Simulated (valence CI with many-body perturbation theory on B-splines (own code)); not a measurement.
## No³¹⁺: what the settings do

Calculated by valence CI with perturbative core correlation (CI+MBPT): three valence electrons over a frozen Dirac-Fock core [Xe] 4f14, a basis of 6 s, 6 p, 5 d, 5 f, 1 g functions for each j, with the one-electron correlation potential Σ1 (screened to all orders), the two-electron term Σ2, the three-electron term Σ3, Breit, model QED; selected single and double excitations, second order for the rest, scaled by the run's own slope (own B-spline code, finite nucleus).

No measured spectrum was set against this ion. As an estimate, large intervals hold to a few tenths of a per cent, small ones and those within an open d or f shell to about a per cent. Only levels of the ground parity were solved; by the run's estimate the other parity begins above the list, which can be wrong where configurations are misplaced.

The reference run has the lowest level (5d3/2^3) J=3/2 and an ionisation energy of 971.537 eV. Its largest variational space holds 2301 state functions.

Levels are named by their leading jj configuration (3d3/2^4 stands for four electrons in 3d with j = 3/2), which in mixed levels can hold well under half, so a name can repeat and another be missing. Letters in brackets count levels of one name in rising energy.

Changed runs:
A. QED terms on → off
B. averaging of valence orbitals over low configurations on → off
C. Breit term on → off; QED terms on → off
D. box radius (bohr) 5.889 → 0.62 (bad on purpose)

Excitation energies of the reference run in cm⁻¹, and shifts in cm⁻¹:

```tsv
Level	Reference	A	B	C
(5d3/2^2 5d5/2) J=5/2 [a]	158868	-415	+29	+2196
(5d3/2^2 5d5/2) J=3/2	170870	-411	+17	+2111
(5d3/2^2 5d5/2) J=7/2	182438	-420	+18	+2396
(5d3/2^2 5d5/2) J=1/2	182901	-414	+7.0	+2158
(5d3/2^2 5d5/2) J=9/2	182919	-414	+20	+2466
(5d3/2^2 5d5/2) J=5/2 [b]	232980	-428	-25	+2204
(5d3/2 5d5/2^2) J=7/2 [a]	337894	-828	+36	+4392
(5d3/2 5d5/2^2) J=9/2	349382	-834	+34	+4587
(5d3/2 5d5/2^2) J=3/2 [a]	357893	-831	+18	+4254
(5d3/2 5d5/2^2) J=1/2	364316	-833	+8.9	+4301
(5d3/2 5d5/2^2) J=5/2 [a]	366008	-823	+16	+4267
(5d3/2 5d5/2^2) J=11/2	370545	-833	+26	+4731
Ionisation energy (eV)	971.537	-0.092	+0.006	+0.663
```

Run D: It gave no result. The program said: "index 2 is out of bounds for axis 1 with size 2".

Time and hardware: 5 timed runs behind this (1 unconverged or failed) lasted 0.5 to 54 s of wall time each (median 53 s), on one thread of Arm Neoverse V1. The hosts were shared with other jobs, which can slow a run.
